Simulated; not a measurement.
Zr2+, configuration [Kr] 4d2.

All-electron calculation, scalar-relativistic Kohn-Sham, PBEsol, spin-polarised, spherical densities, finite nucleus; open shells are filled with parallel spins first (spin-orbit coupling, left out, can overturn this in heavy ions); Fermi nuclear charge, rms radius 4.2694 fm. Program: a radial shooting solver on a logarithmic mesh with Libxc functionals.

Energy parts (eV):
part                       energy
total                  -97844.854
kinetic                100595.968
electron-nucleus      -235110.439
Hartree                 39704.452
exchange-correlation    -3034.836

Orbitals (lengths in bohr, moments of r in powers of bohr):
| orbital | occ. | eigenvalue (eV) | <r^2> |
|---|---|---|---|
| 1s down | 1 | -17827.50 | 0.001854 |
| 1s up | 1 | -17827.49 | 0.001854 |
| 2s up | 1 | -2482.840 | 0.03120 |
| 2s down | 1 | -2482.673 | 0.03120 |
| 2p up | 3 | -2216.170 | 0.02457 |
| 2p down | 3 | -2216.048 | 0.02456 |
| 3s up | 1 | -418.7394 | 0.2414 |
| 3s down | 1 | -418.6425 | 0.2414 |
| 3p up | 3 | -331.8875 | 0.2492 |
| 3p down | 3 | -331.7804 | 0.2492 |
| 3d up | 5 | -189.2247 | 0.2480 |
| 3d down | 5 | -189.0627 | 0.2478 |
| 4s up | 1 | -69.3731 | 1.674 |
| 4s down | 1 | -68.2864 | 1.656 |
| 4p up | 3 | -47.4120 | 2.143 |
| 4p down | 3 | -46.1310 | 2.114 |
| 4d up | 2 | -17.9222 | 4.717 |
| 4d down | 0 | -16.3295 | 4.744 |

The highest occupied level is 4d up at -17.922 eV. The electron density at the nucleus is 7.596e+04 e/bohr^3 (large components only). For comparison, the ionisation energy in NIST's Atomic Spectra Database is 23.170 eV (semi-empirical). In exact Kohn-Sham theory the highest level is minus the ionisation energy, but local and semilocal functionals leave it too shallow, through self-interaction and a potential that decays too fast; potentials with the right tail come closer. Summed over all electrons, <r^2> = 30.21 bohr^2, which gives a Langevin (diamagnetic) susceptibility term of -23.9 x 10^-6 cm^3/mol. The density falls to 0.001 e/bohr^3 at r = 3.62 bohr.

Time and hardware: the calculation behind this took 0.13 s of wall time on one thread (processor not recorded).
